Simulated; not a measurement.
Dispersion coefficients C6 (hartree bohr^6) between ground-configuration atoms and ions, from the Casimir-Polder integral (3/pi) of alpha_A(iw) alpha_B(iw). Calculated with a radial shooting solver on a logarithmic mesh with Libxc functionals: scalar-relativistic Kohn-Sham, LDA (Slater exchange, Perdew-Wang correlation), spin-polarised, spherical densities, finite nucleus; open shells are filled with parallel spins first (spin-orbit coupling, left out, can overturn this in heavy ions); Fermi nuclear charge, rms radius of each element as measured or else 0.836 A^(1/3) + 0.57 fm. Response by self-consistent Sternheimer equations with the Hartree and adiabatic LDA kernel, the relativistic mass of each level held fixed and spin-orbit coupling left out. For heavy and open-shell atoms this level of theory can miss by tens of per cent.

| C6 | Ru+ | Br2+ | Pb | Dy2+ | Sr2+ | Hf3+ | Fr+ |
|---|---|---|---|---|---|---|---|
| Ru+ | 106.3 |  |  |  |  |  |  |
| Br2+ | 64.29 | 39.55 |  |  |  |  |  |
| Pb | 269.8 | 156.3 | 768.4 |  |  |  |  |
| Dy2+ | 68.15 | 42.00 | 162.5 | 46.05 |  |  |  |
| Sr2+ | 54.19 | 33.76 | 125.8 | 36.66 | 29.52 |  |  |
| Hf3+ | 55.16 | 34.16 | 129.3 | 37.61 | 29.98 | 30.82 |  |
| Fr+ | 149.6 | 91.39 | 371.1 | 96.63 | 77.38 | 78.44 | 211.9 |

Static polarisabilities (bohr^3): Ru+ ([Kr] 4d7) 16.60, Br2+ ([Ar] 3d10 4s2 4p3) 8.182, Pb ([Hg] 6p2) 66.84, Dy2+ ([Xe] 4f10) 9.250, Sr2+ ([Kr]) 5.933, Hf3+ ([Xe] 4f14 5d1) 6.538, Fr+ ([Rn]) 20.50. The combination rule 2 Ca Cb / ((alpha_b/alpha_a) Ca + (alpha_a/alpha_b) Cb) gives 76.60 for Sr2+-Fr+, against 77.38 from the integral.

Time and hardware: 7 timed runs behind this needed 1.2 to 5.6 s of wall time each (median 2.6 s), on one thread (processor not recorded).
